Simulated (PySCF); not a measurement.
## Two-component Hartree-Fock for Lr⁶⁷⁺ (lawrencium, charge +67)

Start: [Kr]. Calculated with PySCF 2.14 in an uncontracted even-tempered set (17 s from 5.7 bohr⁻², ratio 2.6; 16 p from 7.4 bohr⁻², ratio 2.6; 11 d from 7.4 bohr⁻², ratio 2.6; 5 f from 7.5 bohr⁻², ratio 2.8): generalised Hartree-Fock with the X2C-1e Hamiltonian and a Gaussian nucleus; spin-orbit coupling (SO) screened by Boettger's factors.

| spinor shell | electrons | ε, screened SO (eV) | weight of nominal j (screened SO) | rms radius, screened SO (bohr) |
| --- | --- | --- | --- | --- |
| 1s1/2 | 2 | -158169.1 | 1.000 | 0.0127 |
| 2s1/2 | 2 | -34537.8 | 1.000 | 0.0516 |
| 2p1/2 | 2 | -33568.8 | 1.000 | 0.0427 |
| 2p3/2 | 4 | -26738.2 | 1.000 | 0.0537 |
| 3s1/2 | 2 | -12083.2 | 1.000 | 0.131 |
| 3p1/2 | 2 | -11652.6 | 1.000 | 0.123 |
| 3p3/2 | 4 | -9958.1 | 1.000 | 0.143 |
| 3d3/2 | 4 | -9325.2 | 1.000 | 0.123 |
| 3d5/2 | 6 | -9002.8 | 1.000 | 0.128 |
| 4s1/2 | 2 | -5765.9 | 1.000 | 0.264 |
| 4p1/2 | 2 | -5562.5 | 1.000 | 0.258 |
| 4p3/2 | 4 | -4987.8 | 1.000 | 0.286 |

| quantity | screened SO |
| --- | --- |
| E (hartree) | -33733.48425 |
| M_J | 0 |
| ⟨J²⟩ | 0.000 |
| ⟨L²⟩ | 0.375 |
| ⟨S²⟩ | 0.375 |

Breit and QED terms are absent; they matter most for the inner s and p1/2 levels.

Densities and radii are taken from the X2C orbitals without a picture-change correction, which distorts them close to the nucleus.

The PySCF run behind this took 20 s of wall time on one thread of Intel Xeon Platinum 8488C. The host was shared with other jobs, which can slow a run. Work shared with other runs, such as the integrals, isn't counted.
